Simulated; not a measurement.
Species: Es I. Configuration: [Rn] 5f11 7s1.5 7p0.5 (fractional occupations, a model configuration).

All-electron calculation, scalar-relativistic Kohn-Sham, PBE, spin-polarised, spherical densities, finite nucleus; open shells are filled with parallel spins first (spin-orbit coupling, left out, can overturn this in heavy ions); Fermi nuclear charge, rms radius 5.85 fm (estimated from 0.836 A^(1/3) + 0.57 fm). Program: a radial shooting solver on a logarithmic mesh with Libxc functionals.

Energy parts (Ry):
total: -67589.0303
kinetic: 82133.0436
electron-nucleus: -173539.3625
Hartree: 24897.4544
exchange-correlation: -1080.1658

Orbitals (lengths in bohr, moments of r in powers of bohr; <r^-3> diverges for s and p1/2; r(max) is where P^2 peaks):
orbital  occ.  eigenvalue (Ry)   <1/r>  <r^-3>    r(max)
1s up       1        -10215.43   140.8       -  0.007065
1s down     1        -10215.43   140.8       -  0.007065
2s up       1        -1965.994   33.26       -   0.04297
2s down     1        -1965.993   33.26       -   0.04297
2p up       3        -1587.845   26.56   65330   0.03756
2p down     3        -1587.844   26.56   65330   0.03756
3s up       1        -507.8235   12.16       -    0.1223
3s down     1        -507.7940   12.16       -    0.1223
3p up       3        -404.5895   10.31   16310    0.1269
3p down     3        -404.5580   10.31   16320    0.1269
3d up       5        -324.8346   9.474    1685    0.1042
3d down     5        -324.8098   9.474    1686    0.1042
4s up       1        -134.7295   5.332       -    0.2713
4s down     1        -134.7107   5.331       -    0.2713
4p up       3        -101.1021   4.593    4460    0.2936
4p down     3        -101.0866   4.593    4459    0.2936
4d up       5        -70.72507   4.144   426.0    0.2960
4d down     5        -70.70763   4.144   426.0    0.2961
4f up       7        -39.81228   3.806   98.00    0.2536
4f down     7        -39.78417   3.806   97.99    0.2536
5s up       1        -30.85175   2.460       -    0.5534
5s down     1        -30.76323   2.463       -    0.5530
5p up       3        -20.11973   2.093    1138    0.6190
5p down     3        -20.00654   2.097    1143    0.6185
5d up       5         -9.79117   1.756   91.01    0.6910
5d down     5         -9.65921   1.759   91.39    0.6901
6s up       1         -4.37818   1.041       -     1.162
6s down     1         -4.26085   1.035       -     1.164
6p up       3         -1.91065  0.7948   167.9     1.417
6p down     3         -1.82557  0.7876   163.7     1.424
5f up       7         -0.45867   1.177   10.51    0.8471
7s up       1         -0.35587  0.3266       -     3.199
5f down     4         -0.33221   1.165   10.35    0.8467
7s down   0.5         -0.31008  0.3245       -     3.210
7p up     0.5         -0.10776  0.2055   7.796     4.862
7p down     0         -0.06782  0.2007   7.326     5.004

The highest occupied level is 7p up at -1.466 eV. Summed over all electrons, <r^2> = 100.3 bohr^2, which gives a Langevin (diamagnetic) susceptibility term of -79.4 x 10^-6 cm^3/mol. The spin density at the nucleus is 113.6 e/bohr^3 (1s 0.3, 2s -1.8, 3s -13.9, 4s 13.2, 5s -46.2, 6s 38.2, 7s 123.7). Spin moment in Bohr magnetons: 4. The density falls to 0.001 e/bohr^3 at r = 5.09 bohr. The electron density at the nucleus is 1.256e+07 e/bohr^3 (large components only).

The run behind this took 0.4 s of wall time on one thread (processor not recorded).
